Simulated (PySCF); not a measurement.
NICS in isomers of C5H10N2SSi.

NICS is the negative of the GIAO shielding at a point without a nucleus: at the ring centre (0) and 1 Å above and below it (1); zz is the component along the ring normal. Level: GIAO PBE0/pcSseg-1 (PySCF, non-relativistic, gas phase) on the GFN2-xTB geometries, one conformer each. Atom numbers follow the mapped SMILES.

Question: Order these rings by mean NICS(1)zz, lowest (most negative) first (ppm).
A. ring C4–C8–C9 in `[N:1]#[C:2][CH2:3][C:4]1([NH:5][SiH2:6][SH:7])[CH2:8][CH2:9]1`
B. ring C3–C4–C5–Si6 in `[CH3:1][S:2][C@@H:3]1[CH2:4][CH2:5][Si@@:6]1([NH2:7])[C:8]#[N:9]`
C. ring C5–C6–N7–N8–S9 in `[CH3:1][Si:2]([CH3:3])([CH3:4])[c:5]1[cH:6][n:7][n:8][s:9]1`
D. ring C3–C4–C5–N8–N9 in `[CH3:1][CH2:2][c:3]1[cH:4][c:5]([S:6][SiH3:7])[n:8][nH:9]1`
E. ring C5–N6–N7–C8–S9 in `[CH3:1][Si:2]([CH3:3])([CH3:4])[c:5]1[n:6][n:7][cH:8][s:9]1`

Answer: C (-35.1), E (-31.9), D (-26.3), A (-21.3), B (3.3).

| SMILES | ring | NICS(0) | NICS(1) | NICS(1)zz | HOMA | rms pucker (Å) | ring atoms with four or more neighbours |
| --- | --- | --- | --- | --- | --- | --- | --- |
| C[Si](C)(C)c1cnns1 | 5-membered ring with 2 N and S; formal bonds all aromatic | -13.9 | -14.5 | -35.1 | – | 0.00 | 0 |
| C[Si](C)(C)c1nncs1 | 5-membered ring with 2 N and S; formal bonds all aromatic | -13.8 | -13.6 | -31.9 | 0.71 | 0.00 | 0 |
| CCc1cc(S[SiH3])n[nH]1 | 5-membered ring with 2 N; formal bonds all aromatic | -12.3 | -10.8 | -26.3 | 0.94 | 0.00 | 0 |
| N#CCC1(N[SiH2]S)CC1 | 3-membered carbocycle; formal bonds all single | -42.2 | -8.1 | -21.3 | – | 0.00 | 3 |
| CS[C@@H]1CC[Si@@]1(N)C#N | 4-membered ring with Si; formal bonds all single | 0.1 | -1.2 | 3.3 | – | 0.03 | 4 |

NICS(0) gives another order. The isotropic NICS(1) gives the same order. HOMA uses Krygowski's 1993 parameters; it is left out where a ring has a four-coordinate atom, a triple bond, no multiple bond or a kind of bond without parameters. NICS(1) and NICS(1)zz are means over the two faces.

Cost: 5 timed runs behind this (PBE0/pcSseg-1 NMR shielding; inputs of 19 atoms) took 37 s to 1.8 min of wall time each (median 52 s), on one thread of various Arm Neoverse and Intel Xeon processors (where recorded). Some hosts were shared with other jobs, which can slow a run.
